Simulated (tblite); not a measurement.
All values are computed: GFN2-xTB (tblite) harmonic vibrations without scaling, gas phase. Errors from tens to a few hundred cm⁻¹ against measured bands are possible. Modes of hydrogen on boron can be 10 to 20 % off. One conformer each. Open shells enter through the occupations alone, without spin polarisation, and single modes of such species can be off by tens of per cent. Thermal functions are those of the rigid rotor and harmonic oscillator, without mixing of conformers.

Problem. Order these by their heat capacity Cp at 298.15 K, highest first (cal/(mol K)).
A. `C#CCC[As](C)C`
B. `OC1=C(O)[CH+][CH]C(Cl)=C1` [radical]
C. `[CH2][C@@H](C=C)CCC` [radical]
D. `CC/C=[C]\C(C)C` [radical]
E. `C=CBOC`

Solution. A (39.2), C (36.2), D (35.4), B (32.5), E (23.8).

```csv
SMILES,atoms,mass (u),symmetry number,modes under 300 cm⁻¹,ZPE (kcal/mol),S translation (cal/(mol K)),S rotation,S vibration,S spin,S,Cp
C#CCC[As](C)C,18,158.01,1,9,90.9,41.1,29.3,32.6,0.0,103.0,39.2
[CH2][C@@H](C=C)CCC,20,97.10,1,7,110.3,39.7,28.2,26.7,1.4,96.0,36.2
CC/C=[C]\C(C)C,20,97.10,1,7,111.2,39.7,28.1,28.9,1.4,98.0,35.4
OC1=C(O)[CH+][CH]C(Cl)=C1,14,144.00,1,5,59.7,40.8,29.5,17.6,1.4,89.4,32.5
C=CBOC,12,70.06,1,4,59.5,38.7,25.3,15.0,0.0,78.9,23.8
```

Entropies and Cp are for 298.15 K and 1 bar.

Time and hardware: 4 of the runs behind this (GFN2-xTB harmonic vibrations; inputs of 14 to 20 atoms) took 0.39 to 1 s of wall time each, on one thread of various Arm Neoverse processors. The hosts were shared, so the times are rough.
